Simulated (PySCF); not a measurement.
Identify the unknown among the candidates.

| technique | computed result |
| --- | --- |
| UV, first state | lowest singlet excitation: 5.08 eV (244 nm, f = 0.002) [TDDFT CAM-B3LYP/def2-SVPD] |
| 13C NMR | chemical shifts (computed TMS as zero) by class: 152.2 (1 C), 146.6 (1 C), 120.1 (1 C), 113.1 (1 C) ppm [GIAO PBE0/pcSseg-1] |
| UV, strongest line | among the 8 lowest singlet transitions: S2 at 5.43 eV (228 nm, f = 0.287) [TDDFT CAM-B3LYP/def2-SVPD] |
| Polarisability | 94.9 au [CAM-B3LYP/def2-SVPD] |
| Rotational structure | rotational constants A, B, C: 4.249, 1.310, 1.013 GHz [GFN2-xTB] |
| NMR, other nuclei | isotropic shieldings of nuclei other than C and H, by class: 29 (1 O), 410 (1 Si), 627 (1 S) ppm [GIAO PBE0/pcSseg-1] |

Gas-phase values; electronic properties from PySCF, density fitting. Levels stand in brackets. One conformer (not necessarily the lowest) at the GFN2-xTB geometry, without solvent, vibrations or thermal averaging. NMR values are class means; diastereotopic atoms form classes of their own.

Question: Which candidate is it?
A. `CC(=O)CSC=C=S`
B. `[SiH3]Oc1cccs1`
C. `C=C[SiH2]C(=O)O`
D. `[SiH3]Sc1ccco1`

Answer: D. It is `[SiH3]Sc1ccco1`. Numbering: `[SiH3:1][S:2][c:3]1[cH:4][cH:5][cH:6][o:7]1`. Its formula, C4H6OSSi, gives 3 degrees of unsaturation: 1 ring and 2 π bonds in the structure found (Kekulé form). 4 carbons fall into 4 classes; from least to most shielded: substituted aromatic carbon [C3] (152.2 ppm), aromatic CH next to a ring oxygen [C6] (146.6 ppm), aromatic CH carbon [C5] (120.1 ppm), aromatic CH carbon [C4] (113.1 ppm). The other shieldings belong to: 29 ppm, furan-type oxygen [O7]; 410 ppm, SiH3 silicon [Si1]; 627 ppm, sulfur bonded to C and Si [S2]. The optimised geometry has point group Cs and is an asymmetric top.

The others, at the same levels:
- `[SiH3]Oc1cccs1` fails: its computed 13C shifts are 169.1 (1 C), 130.3 (1 C), 118.5 (1 C), 112.2 (1 C) ppm and rotational constant A is 4.813 GHz (against 4.249 GHz).
- `C=C[SiH2]C(=O)O` fails: it has 3 carbons where the 13C data count 4; its computed 13C shifts are 185.2 (1 C), 146.9 (1 C), 135.6 (1 C) ppm, strongest line among the 8 lowest singlet transitions is S3 at 6.84 eV (181 nm, f = 0.207) (against S2 at 5.43 eV) and static isotropic polarisability is 70.6 au (against 94.9 au).
- `CC(=O)CSC=C=S` fails: it has 5 carbons where the 13C data count 4; its computed 13C shifts are 273.8 (1 C), 205.2 (1 C), 75.1 (1 C), 44.2 (1 C), 29.4 (1 C) ppm, rotational constant A is 3.780 GHz (against 4.249 GHz) and smallest rotational constant is 0.548 GHz (against 1.013 GHz).

Each candidate is one conformer, not necessarily the lowest. Dipoles, sizes and rotational constants follow the conformer. The torsions of the flexible species, by atom-mapped SMILES:
- `[SiH3:1][S:2][c:3]1[cH:4][cH:5][cH:6][o:7]1`: Si1–S2–C3–C4 -179°
- `[SiH3:1][O:2][c:3]1[cH:4][cH:5][cH:6][s:7]1`: Si1–O2–C3–C4 -174°
- `[CH2:1]=[CH:2][SiH2:3][C:4](=[O:5])[OH:6]`: C1–C2–Si3–C4 175°, C2–Si3–C4–O5 10°, H–O6–C4–Si3 -179°
- `[CH3:1][C:2](=[O:3])[CH2:4][S:5][CH:6]=[C:7]=[S:8]`: C1–C2–C4–S5 86°, C2–C4–S5–C6 68°, C4–S5–C6–C7 149°

Cost: 8 timed runs behind this (inputs of 12 to 14 atoms) took 19 to 91 s of wall time each (median 31 s), on one thread of Arm Neoverse N1 or Intel Xeon Platinum 8259CL (where recorded). Among them: PBE0/pcSseg-1 NMR shielding (4 runs, 12 to 14 atoms), 19 to 48 s each; TDDFT CAM-B3LYP/def2-SVPD (2 runs, 12 to 13 atoms), 35 to 37 s each. The times give a sense of scale, and aren't a controlled comparison. Some hosts were shared with other jobs, which can slow a run.
